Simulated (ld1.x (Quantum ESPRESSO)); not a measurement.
## Zn (Z = 30): RRKJ pseudisation with PBE, scalar-relativistic reference atom.

Input for ld1.x (Quantum ESPRESSO) 7.5:

```
&input
   title='Zn', zed=30., rel=1, dft='PBE', iswitch=3,
   config='[Ar] 3d10 4s1.75 4p0.25',
   nld=2, rlderiv=3.25, eminld=-2.0, emaxld=5.0, deld=0.02
 /
 &inputp
   pseudotype=2, tm=.false., rho0=0.005, lloc=1,
   nlcc=.false.,
   file_pseudopw='Zn.UPF', file_wfcaegen='ae.wfc', file_wfcncgen='nc.wfc', file_beta='beta', file_chi='chi'
 /
2
4S  1  0   1.75   0.00  1.50  1.50  0.0
4P  2  1   0.25   0.00  3.00  3.00  0.0
 &test
   configts(1)='4s1.75 4p0.25'
 /
```

Command:

```bash
ld1.x < Zn.in > Zn.out
```

Output (shortened: banner, matrices, multipoles, cross overlaps and the repeated all-electron block are left out):

```
[... start of the log left out ...]

     Etot =   -3591.950594 Ry,   -1795.975297 Ha,  -48870.977493 eV

     Ekin =    3649.141274 Ry,    1824.570637 Ha,   49649.096342 eV
     Encl =   -8654.287184 Ry,   -4327.143592 Ha, -117747.575631 eV
     Eh   =    1556.182788 Ry,     778.091394 Ha,   21172.945453 eV
     Exc  =    -142.987471 Ry,     -71.493736 Ha,   -1945.443657 eV

     normalization and overlap integrals

     s(1S/1S) =  1.000000  <r> =   0.0503  <r2> =    0.0034  r(max) =   0.0329
     s(2S/2S) =  1.000000  <r> =   0.2262  <r2> =    0.0604  r(max) =   0.1894
     s(2P/2P) =  1.000000  <r> =   0.1983  <r2> =    0.0482  r(max) =   0.1513
     s(3S/3S) =  1.000000  <r> =   0.6810  <r2> =    0.5361  r(max) =   0.5908
     s(3P/3P) =  1.000000  <r> =   0.7133  <r2> =    0.6015  r(max) =   0.5908
     s(3D/3D) =  1.000000  <r> =   0.9093  <r2> =    1.1240  r(max) =   0.5691
     s(4S/4S) =  1.000000  <r> =   2.6282  <r2> =    8.1176  r(max) =   2.0882
     s(4P/4P) =  1.000000  <r> =   4.2811  <r2> =   22.6777  r(max) =   3.0383

     ------------------------ End of All-electron run ------------------------

     --------------------- Generating NC pseudopotential ---------------------

      Generating local pot.: lloc=1, matching radius rcloc =   3.0000
     Message from routine compute phi:
     negative determinant

      ld=   0.825094 f2ae  1.117121 faenor  0.107334
           0        1202        1201   99.365266234724274

 %%%%%%%%%%%%%%%%%%%%%%%%%%%%%%%%%%%%%%%%%%%%%%%%%%%%%%%%%%%%%%%%%%%%%%%%%%%%%%
     Error in routine compute_chi (1):
     n is too large
 %%%%%%%%%%%%%%%%%%%%%%%%%%%%%%%%%%%%%%%%%%%%%%%%%%%%%%%%%%%%%%%%%%%%%%%%%%%%%%

     stopping ...
```

The run stopped because the Bessel-function wave could not be built (negative determinant in compute_phi), and the routine for χ then failed on it.

The run took about 0.56 s on one core of a shared server CPU.
